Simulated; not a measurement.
Reaction (cleavage of the Si–B bond): `[F][Zn][BH][SiH3]` + `COB(O)S` → `COB(S)O[SiH3]` + `[BH2][Zn][F]`

Calculated with an electronic-structure code (gas phase, PBE0-D4/def2-TZVP geometries, no zero-point term in ΔE). CCSD(T)/CBS adds triple-zeta CCSD(T) − MP2 to the extrapolated MP2 energy (def2 sets, frozen cores). This one scheme is used for every species. DFT in def2-TZVPP. B3LYP here is the variant with VWN-RPA as its local correlation; programs differ in this. Scalar relativity is left out up to krypton. Each species was taken in one conformer, which may not be the lowest.

| level | ΔE (kJ/mol) |
| --- | --- |
| PBE0 | -76.7 |
| B3LYP | -93.8 |
| MP2/def2-TZVPP | -101.3 |
| MP2/def2-QZVPP | -102.5 |

What does CCSD(T)/CBS give? (Estimate.)

The calculation gave: -94.2 kJ/mol. The listed levels differ from it by 17.5, 0.4, -7.1, -8.3 kJ/mol.

Largest T1 diagnostic among the species: 0.016.

In def2-TZVPP, CCSD(T) changes the Hartree–Fock value by +24.6 kJ/mol (the triples alone add +3.0 kJ/mol) and MP2 changes it by +16.9 kJ/mol. From PBE to PBE0 (25 % exact exchange), in def2-TZVPP and without D4, ΔE moves by −8.7 kJ/mol. The D4 term adds −3.3 kJ/mol with B3LYP and −2.2 kJ/mol with PBE0; it sums over pairs of atoms, weighted by their polarisabilities, and B3LYP, whose exchange is more repulsive, gets the larger term.

CCSD(T)/CBS has its own doubt, a few kJ/mol, so smaller differences from it don't rank the levels.

Wall-clock times of runs on species here (5 to 13 atoms): PBE0-D4/def2-TZVPP single point (4 runs), 1.4 to 4.3 s each on 2 to 4 threads, plus one NVIDIA H100 GPU for one of the runs; PBE0-D4/def2-TZVP vibrational analysis (2 runs), 37 s to 2.4 min each on 2 to 4 threads. They ran on various AMD EPYC and Arm Neoverse processors. The hosts and some GPUs were shared, and the program was a development build.
